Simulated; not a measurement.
Ionisation of the radon ion Rn14+, [Xe] 4f14 5d4, to [Xe] 4f14 5d3 as the strength of local exchange is varied. Method: scalar-relativistic Kohn-Sham, Slater X-alpha exchange (alpha = 2/3 is LDA exchange), no correlation, spin-polarised, spherical densities, point nucleus; open shells are filled with parallel spins first (spin-orbit coupling, left out, can overturn this in heavy ions); computed with a radial shooting solver on a logarithmic mesh with Libxc functionals.

alpha  E(Rn14+) (hartree)  exchange (hartree)  IE (eV)  -e of the level emptied (eV)  <r> of it (bohr)
0.667         -23474.7794           -389.5563   291.36                   279.82 (5d)            0.9435
0.678         -23481.2495           -396.0828   291.90                   280.36 (5d)            0.9427
0.773         -23537.1975           -452.5853   296.54                   285.00 (5d)            0.9357
0.817         -23563.1525           -478.8384   298.71                   287.17 (5d)            0.9325
0.873         -23596.2248           -512.3281   301.48                   289.94 (5d)            0.9285
0.916         -23621.6489           -538.1016   303.61                   292.07 (5d)            0.9255
0.934         -23632.2992           -548.9055   304.51                   292.97 (5d)            0.9242
0.937         -23634.0747           -550.7070   304.66                   293.12 (5d)            0.9240

NIST Atomic Spectra Database: 293 +/- 3 eV (theoretical). The Delta-SCF value meets it near alpha = 0.70. Open shells are spherical and high-spin; term and fine-structure splittings are not resolved. Spin-orbit splitting is averaged out at the scalar-relativistic level.

Cost: 16 timed runs behind this took 0.29 to 0.3 s of wall time each (median 0.29 s), on one thread (processor not recorded).
